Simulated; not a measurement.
All-electron atom: neutral roentgenium in [Rn] 5f14 6d10 7s1 (a chosen configuration; the ground configuration is not known).

All-electron calculation, scalar-relativistic Kohn-Sham, LDA (Slater exchange, VWN5 correlation), spin-polarised, spherical densities, finite nucleus; open shells are filled with parallel spins first (spin-orbit coupling, left out, can overturn this in heavy ions); Fermi nuclear charge, rms radius 6.05 fm (estimated from 0.836 A^(1/3) + 0.57 fm); hard spherical wall at 2 bohr. Program: a radial shooting solver on a logarithmic mesh with Libxc functionals.

Energy parts (hartree):
part                        energy
total                  -45739.8389
kinetic                 60131.4283
electron-nucleus      -121881.7548
Hartree                 16665.8524
exchange-correlation     -655.3648

Orbitals (lengths in bohr, moments of r in powers of bohr; r(max) is where P^2 peaks):
orbital  occ.  eigenvalue (hartree)      <r^4>    r(max)  <1/r>
1s up       1             -6881.666  6.610e-08  0.005409  182.5
1s down     1             -6881.661  6.610e-08  0.005409  182.5
2s up       1             -1391.892  8.097e-06   0.03495  43.11
2s down     1             -1391.889  8.097e-06   0.03495  43.11
2p up       3             -1052.591  9.651e-06   0.03225  30.98
2p down     3             -1052.588  9.651e-06   0.03225  30.98
3s up       1             -369.6628  0.0002881    0.1010  15.40
3s down     1             -369.6603  0.0002881    0.1010  15.40
3p up       3             -279.0316  0.0004218    0.1093  12.12
3p down     3             -279.0291  0.0004218    0.1093  12.12
3d up       5             -222.7732  0.0003398   0.09051  10.92
3d down     5             -222.7708  0.0003398   0.09051  10.92
4s up       1             -102.6845   0.005398    0.2240  6.735
4s down     1             -102.6812   0.005398    0.2240  6.735
4p up       3             -73.35807   0.008700    0.2501  5.496
4p down     3             -73.35441   0.008699    0.2501  5.496
4d up       5             -51.97142    0.01060    0.2529  4.918
4d down     5             -51.96755    0.01060    0.2529  4.918
4f up       7             -31.93829   0.009730    0.2131  4.561
4f down     7             -31.93460   0.009729    0.2131  4.561
5s up       1             -24.18494    0.07922    0.4470  3.184
5s down     1             -24.17932    0.07921    0.4471  3.184
5p up       3             -14.47068     0.1461    0.5119  2.603
5p down     3             -14.46423     0.1460    0.5118  2.604
5d up       5              -6.77626     0.2612    0.5648  2.207
5d down     5              -6.76842     0.2610    0.5647  2.207
5f up       7               0.19891     0.6679    0.6346  1.733
5f down     7               0.20861     0.6660    0.6344  1.734
6s up       1              -2.32641      1.384    0.9050  1.405
6s down     1              -2.31453      1.381    0.9051  1.406
6p up       3               0.21814      2.348     1.101  1.152
6p down     3               0.23306      2.341     1.100  1.153
6d up       5               2.57930      3.231     1.286  1.042
6d down     5               2.59893      3.222     1.284  1.044
6f up       0               5.31480      3.807     1.434  1.091
6f down     0               5.33863      3.799     1.433  1.091
7s up       1               4.29717      4.129     1.508  1.137
7s down     0               4.32500      4.127     1.507  1.138
7p up       0               6.75606      4.102     1.583  1.189
7p down     0               6.78177      4.105     1.583  1.188
7d up       0               9.57030      3.928     1.634  1.240
7d down     0               9.59186      3.934     1.634  1.238

The highest occupied level is 7s up at 116.93 eV. The pressure on the wall is 29400 GPa. The density falls to 0.001 e/bohr^3 at r = 1.98 bohr. The spin density at the nucleus is 10168 e/bohr^3 (1s 31, 2s 8, 3s 3, 4s -1, 5s -1, 6s -7, 7s 10135). Spin moment in Bohr magnetons: 1. The electron density at the nucleus is 3.679e+07 e/bohr^3 (large components only).

The run behind this took 0.41 s of wall time on one thread (processor not recorded).
